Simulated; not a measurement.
Two isomers of CH8GeOSi: A = `O[SiH2][CH2][GeH3]`, B = `CO[SiH2][GeH3]`.

Program: an electronic-structure code. Geometries: PBE0-D4/def2-TZVP. ΔE: electronic, gas phase. CBS: MP2 limit from def2 TZ/QZ plus the TZ coupled-cluster correction, frozen cores. Functionals use def2-TZVPP. For Ge outer-core shells are correlated without core-valence functions, which leaves a few kJ/mol of doubt a bond. Scalar relativity is left out up to krypton. One conformer a species, not always the lowest.

Question: Which is lower in electronic energy at CCSD(T)/CBS, and by how much? (An estimate is asked.)

Answer: Computed: A, by 20.1 kcal/mol.

Question: Give E(B) − E(A) in kcal/mol with B2PLYP, HF/def2-TZVPP, MP2/def2-TZVPP, CCSD(T)/def2-TZVPP, ωB97M-V, PBE0-D4, LDA (SPW92). (Estimate.)

Answer: Computed: B2PLYP 18.2, HF/def2-TZVPP 17.3, MP2/def2-TZVPP 22.5, CCSD(T)/def2-TZVPP 19.7, ωB97M-V 19.4, PBE0-D4 17.3, LDA (SPW92) 16.4. None reverses the order clearly.

Question: Does the order hold for the free energy at 298.15 K (harmonic terms from PBE0-D4)? (Estimate.)

Answer: Computed: Yes: G(B) − G(A) = +20.4 kcal/mol, for one conformer each. Modes under 60 cm⁻¹, often nearly free rotors, make the harmonic entropy too high.

Largest T1 diagnostic: 0.012.

From BLYP to BHLYP (50 % exact exchange), in def2-TZVPP and without D4, E(B) − E(A) moves by +2.7 kcal/mol. Leaving LDA and LC-ωPBE aside and taking each functional with its dispersion term where it has one, the values, not all of them listed here, spread over 4.5 kcal/mol, from BLYP-D4 to PBE-QIDH. LDA lies +0.8 kcal/mol from PBE without D4.

Wall-clock times of runs on species here (12 atoms): LC-wPBE/def2-TZVPP single point, 3 s; BLYP-D4/def2-TZVPP single point (2 runs), 2.3 to 3.8 s each; B97M-V/def2-TZVPP single point (2 runs), 11 to 17 s each; wB97M-V/def2-TZVPP single point (2 runs), 14 to 25 s each; PBE0-D4/def2-TZVP vibrational analysis (2 runs), 2.8 to 4.9 min each; CCSD(T)/def2-TZVPP single point (2 runs), 3.8 to 6.7 min each. They ran on 4 threads of Arm Neoverse V1 (where recorded). Some hosts were shared, and the program was a development build.
